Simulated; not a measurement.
Reactions of CH$_{8}$FNOSi$_{2}$ (`CO[Si](N)(F)[SiH3]`).

Computed with an electronic-structure code on PBE0-D4/def2-TZVP structures; ΔE is electronic, products minus reactants. CCSD(T)/CBS is the MP2 limit (def2-TZVPP, def2-QZVPP) plus CCSD(T) − MP2 in def2-TZVPP, frozen cores. This one scheme is used for every species. Double bonds are as drawn, so ΔE can hold a change between cis and trans. Functionals use def2-TZVPP. B3LYP here is the variant with VWN-RPA as its local correlation; programs differ in this. def2 core potentials past Kr. For Ga, Mg, Se, Sn outer-core shells are correlated without core-valence functions, which leaves a few kJ/mol of doubt a bond. Scalar relativity is left out up to krypton. Each species was taken in one conformer, which may not be the lowest.

```json
{"reaction": "`CO[Si](N)(F)[SiH3]` + `C=CB(F)F` → `FB(F)[SiH3]` + `C=C[Si](N)(F)OC`", "MP2/CBS(def2) (kJ/mol)": "27", "B3LYP-D4 (kJ/mol)": "30", "PBE0-D4 (kJ/mol)": "33", "CCSD(T)/CBS(def2) (kJ/mol)": "27"}
{"reaction": "`CO[Si](N)(F)[SiH3]` + `[NH2][AlH][SeH]` → `[SiH3][NH][AlH][SeH]` + `CO[SiH](N)F`", "MP2/CBS(def2) (kJ/mol)": "-73", "B3LYP-D4 (kJ/mol)": "-59", "PBE0-D4 (kJ/mol)": "-49", "CCSD(T)/CBS(def2) (kJ/mol)": "-65"}
{"reaction": "`CO[Si](N)(F)[SiH3]` + `F/C=C/Cl` → `N[Si](F)(F)[SiH3]` + `CO/C=C/Cl`", "MP2/CBS(def2) (kJ/mol)": "-72", "B3LYP-D4 (kJ/mol)": "-63", "PBE0-D4 (kJ/mol)": "-65", "CCSD(T)/CBS(def2) (kJ/mol)": "-67"}
{"reaction": "`CO[Si](N)(F)[SiH3]` + `[OH][GaH][SH]` → `[SiH3][O][GaH][SH]` + `CO[SiH](N)F`", "MP2/CBS(def2) (kJ/mol)": "-120", "B3LYP-D4 (kJ/mol)": "-110", "PBE0-D4 (kJ/mol)": "-94", "CCSD(T)/CBS(def2) (kJ/mol)": "-112"}
{"reaction": "`CO[Si](N)(F)[SiH3]` + `[OH][Sn]([F])([F])[F]` → `[F][Sn]([F])([F])[O][SiH3]` + `CO[SiH](N)F`", "MP2/CBS(def2) (kJ/mol)": "-115", "B3LYP-D4 (kJ/mol)": "-101", "PBE0-D4 (kJ/mol)": "-85", "CCSD(T)/CBS(def2) (kJ/mol)": "-108"}
{"reaction": "`CO[Si](N)(F)[SiH3]` + `[OH][Mg][N]([SiH3])[SiH3]` → `[SiH3][O][Mg][N]([SiH3])[SiH3]` + `CO[SiH](N)F`", "MP2/CBS(def2) (kJ/mol)": "-140", "B3LYP-D4 (kJ/mol)": "-125", "PBE0-D4 (kJ/mol)": "-112", "CCSD(T)/CBS(def2) (kJ/mol)": "-134"}
{"reaction": "`CO[Si](N)(F)[SiH3]` + `[OH][Al]([Cl])[Cl]` → `[SiH3][O][Al]([Cl])[Cl]` + `CO[SiH](N)F`", "MP2/CBS(def2) (kJ/mol)": "-124", "B3LYP-D4 (kJ/mol)": "-113", "PBE0-D4 (kJ/mol)": "-97", "CCSD(T)/CBS(def2) (kJ/mol)": "-117"}
{"reaction": "`CO[Si](N)(F)[SiH3]` + HCl → `N[Si](F)([SiH3])Cl` + CH₃OH", "MP2/CBS(def2) (kJ/mol)": "6", "B3LYP-D4 (kJ/mol)": "11", "PBE0-D4 (kJ/mol)": "3", "CCSD(T)/CBS(def2) (kJ/mol)": "10"}
{"reaction": "`CO[Si](N)(F)[SiH3]` + `[NH2][SnH3]` → `CO[SiH](N)[SiH3]` + `[NH2][SnH2][F]`", "MP2/CBS(def2) (kJ/mol)": "84", "B3LYP-D4 (kJ/mol)": "86", "PBE0-D4 (kJ/mol)": "86", "CCSD(T)/CBS(def2) (kJ/mol)": "86"}
{"reaction": "`CO[Si](N)(F)[SiH3]` + `[OH][Sn]([OH])([OH])[OH]` → `CO[Si](N)(O)[SiH3]` + `[OH][Sn]([OH])([OH])[F]`", "MP2/CBS(def2) (kJ/mol)": "20", "B3LYP-D4 (kJ/mol)": "16", "PBE0-D4 (kJ/mol)": "15", "CCSD(T)/CBS(def2) (kJ/mol)": "19"}
```

Largest T1 diagnostic: 0.015, for `[OH][Sn]([F])([F])[F]`.

Wall-clock times of runs on species here (2 to 15 atoms): PBE0-D4/def2-TZVPP single point (27 runs), 0.2 to 8 s each on 2 to 8 threads, plus one NVIDIA H100 GPU for 5 of the runs; B3LYP-D4/def2-TZVPP single point (27 runs), 0.25 to 9.5 s each on 2 to 8 threads, plus one NVIDIA H100 GPU for 5 of the runs; MP2/def2-QZVPP single point (23 runs), 4.5 to 22 s each on 2 to 8 threads, plus one NVIDIA H100 GPU for 5 of the runs; PBE0-D4/def2-TZVP relaxation (27 runs), 0.65 s to 1.9 min each on 2 to 8 threads, plus one NVIDIA H100 GPU for 7 of the runs; CCSD(T)/def2-TZVPP single point (27 runs), 0.25 s to 5 min each on 2 to 8 threads, plus one NVIDIA H100 GPU for 8 of the runs; PBE0-D4/def2-TZVP vibrational analysis (20 runs), 1.5 s to 2.8 min each on 2 to 8 threads, plus one NVIDIA H100 GPU for 3 of the runs. They ran on various AMD EPYC, Arm Neoverse and Intel Xeon processors (where recorded). Some hosts and some GPUs were shared, so the times are rough. The program was a development build.
